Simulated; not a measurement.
The numbers below are computed, except where a source is named.
Orbital eigenvalues (eV) of the bohrium ion Bh+, [Rn] 5f14 6d4 7s2, at several levels of relativity; Dirac values are averaged over j with weights 2j + 1. Spin-unpolarised spherical Kohn-Sham, PBE, point nucleus unless stated (finite: rms radius 5.9733 fm), a radial shooting solver on a logarithmic mesh with Libxc functionals. A level marked "c x" has the speed of light scaled by that factor and shares open shells by 2j + 1; other Dirac levels either fill j = l - 1/2 first or share by 2j + 1.

[
 {"shell": "4p", "non-rel.": "-1624.5", "scalar-rel., finite nucleus": "-1826.9", "Dirac, 2j+1 shares": "-1883.1", "Dirac, low j first": "-1882.0", "change of magnitude, last against first (%)": "+15.85"},
 {"shell": "4d", "non-rel.": "-1310.8", "scalar-rel., finite nucleus": "-1306.1", "Dirac, 2j+1 shares": "-1298.5", "Dirac, low j first": "-1297.4", "change of magnitude, last against first (%)": "-1.02"},
 {"shell": "4f", "non-rel.": "-869.62", "scalar-rel., finite nucleus": "-804.06", "Dirac, 2j+1 shares": "-797.81", "Dirac, low j first": "-796.71", "change of magnitude, last against first (%)": "-8.38"},
 {"shell": "5s", "non-rel.": "-421.44", "scalar-rel., finite nucleus": "-617.45", "Dirac, 2j+1 shares": "-616.77", "Dirac, low j first": "-615.68", "change of magnitude, last against first (%)": "+46.09"},
 {"shell": "5p", "non-rel.": "-350.32", "scalar-rel., finite nucleus": "-400.16", "Dirac, 2j+1 shares": "-416.13", "Dirac, low j first": "-415.02", "change of magnitude, last against first (%)": "+18.47"},
 {"shell": "5d", "non-rel.": "-222.09", "scalar-rel., finite nucleus": "-215.26", "Dirac, 2j+1 shares": "-213.70", "Dirac, low j first": "-212.59", "change of magnitude, last against first (%)": "-4.28"},
 {"shell": "6s", "non-rel.": "-70.093", "scalar-rel., finite nucleus": "-107.10", "Dirac, 2j+1 shares": "-107.03", "Dirac, low j first": "-105.99", "change of magnitude, last against first (%)": "+51.21"},
 {"shell": "5f", "non-rel.": "-62.530", "scalar-rel., finite nucleus": "-45.844", "Dirac, 2j+1 shares": "-45.057", "Dirac, low j first": "-43.980", "change of magnitude, last against first (%)": "-29.67"},
 {"shell": "6p", "non-rel.": "-48.456", "scalar-rel., finite nucleus": "-53.205", "Dirac, 2j+1 shares": "-56.547", "Dirac, low j first": "-55.650", "change of magnitude, last against first (%)": "+14.85"},
 {"shell": "6d", "non-rel.": "-16.331", "scalar-rel., finite nucleus": "-13.001", "Dirac, 2j+1 shares": "-12.995", "Dirac, low j first": "-12.448", "change of magnitude, last against first (%)": "-23.78"},
 {"shell": "7s", "non-rel.": "-11.245", "scalar-rel., finite nucleus": "-14.957", "Dirac, 2j+1 shares": "-15.038", "Dirac, low j first": "-14.707", "change of magnitude, last against first (%)": "+30.79"},
 {"shell": "7p (empty)", "non-rel.": "-7.2366", "scalar-rel., finite nucleus": "-7.0423", "Dirac, 2j+1 shares": "-7.3825", "Dirac, low j first": "-7.2176", "change of magnitude, last against first (%)": "-0.26"}
]

Time and hardware: 4 timed runs behind this took 0.12 to 0.19 s of wall time each, on one thread (processor not recorded).
